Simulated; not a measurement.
Sc IV, 18 electrons, occupied as [Ar]. All-electron calculation, Dirac Kohn-Sham, LDA (Slater exchange, Perdew-Wang correlation), spin-unpolarised, spherical densities, point nucleus. Program: a radial shooting solver on a logarithmic mesh with Libxc functionals.

X-ray form factor f0, the Fourier transform of the density (f0(0) = 18):

| sin(theta)/lambda (1/angstrom) | f0 (electrons) |
|---|---|
| 0.05 | 17.772 |
| 0.1 | 17.121 |
| 0.15 | 16.136 |
| 0.2 | 14.939 |
| 0.25 | 13.659 |
| 0.3 | 12.404 |
| 0.4 | 10.249 |
| 0.5 | 8.712 |
| 0.6 | 7.694 |
| 0.8 | 6.452 |
| 1 | 5.492 |
| 1.25 | 4.346 |
| 1.5 | 3.357 |
| 2 | 2.099 |

Time and hardware: the calculation behind this took 0.06 s of wall time on one thread (processor not recorded).
